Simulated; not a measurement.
Rf+, 103 electrons, occupied as [Rn] 5f14 6d1 7s2. All-electron calculation, Dirac Kohn-Sham, PBE, spin-unpolarised, spherical densities, point nucleus; open shells are shared between the two j in proportion to 2j + 1. Program: a radial shooting solver on a logarithmic mesh with Libxc functionals.

Unscreened Slater integrals over Kohn-Sham orbitals (eV). Large and small components are both included.

integral           value
F0(6d5/2,6d5/2)   9.7616
F2(6d5/2,6d5/2)   5.0250
F4(6d5/2,6d5/2)   3.2825
F0(6d5/2,6d3/2)   10.106
F2(6d5/2,6d3/2)   5.1915
G2(6d5/2,6d3/2)   5.1724
G4(6d5/2,6d3/2)   3.3838
F0(6d5/2,7s1/2)   8.7182
G2(6d5/2,7s1/2)   3.6983
F0(6d5/2,5f7/2)   12.520
F2(6d5/2,5f7/2)   3.3730
F4(6d5/2,5f7/2)   1.6439
G1(6d5/2,5f7/2)   1.5134
G3(6d5/2,5f7/2)   1.1830
G5(6d5/2,5f7/2)  0.90364
F0(6d3/2,6d3/2)   10.494
F2(6d3/2,6d3/2)   5.4171
F0(6d3/2,7s1/2)   8.9310
G2(6d3/2,7s1/2)   3.4594
F0(6d3/2,5f7/2)   13.348
F2(6d3/2,5f7/2)   3.8801
G3(6d3/2,5f7/2)   1.4689
G5(6d3/2,5f7/2)   1.1145
F0(7s1/2,7s1/2)   8.1009
F0(7s1/2,5f7/2)   10.290
G3(7s1/2,5f7/2)  0.50588
F0(5f7/2,5f7/2)   25.875
F2(5f7/2,5f7/2)   12.858
F4(5f7/2,5f7/2)   8.4237
F6(5f7/2,5f7/2)   6.1994

Run time: the run behind this needed 0.28 s on one thread (processor not recorded).
